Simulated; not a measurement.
`COCBC=N` + SiH₄ → `N=CB[SiH3]` + `COC`  (formal exchange of groups at a B–C bond)

Computed with an electronic-structure code on PBE0-D4/def2-TZVP structures; ΔE is electronic, products minus reactants. CCSD(T)/CBS adds triple-zeta CCSD(T) − MP2 to the extrapolated MP2 energy (def2 sets, frozen cores). This one scheme is used for every species. Each species was taken in one conformer, which may not be the lowest.

```tsv
level	ΔE (kJ/mol)
MP2/def2-TZVPP	35.7
MP2/def2-QZVPP	35.1
```

(1) What does CCSD(T)/CBS give? (An estimate is asked.)

Largest T1 diagnostic among the species: 0.013.

## Answers

(1) The calculation gave: +31.5 kJ/mol. The listed levels differ from it by 4.2, 3.6 kJ/mol.

CCSD(T)/CBS has its own doubt, a few kJ/mol and more with outer-core shells, so smaller differences from it don't rank the levels.

Wall times of runs on species here: CCSD(T)/def2-TZVPP single point (4 runs), 1 s to 6.2 min each. They ran on 2 to 4 threads of various Arm Neoverse and Intel Xeon processors (where recorded). Some shared hosts; development build.
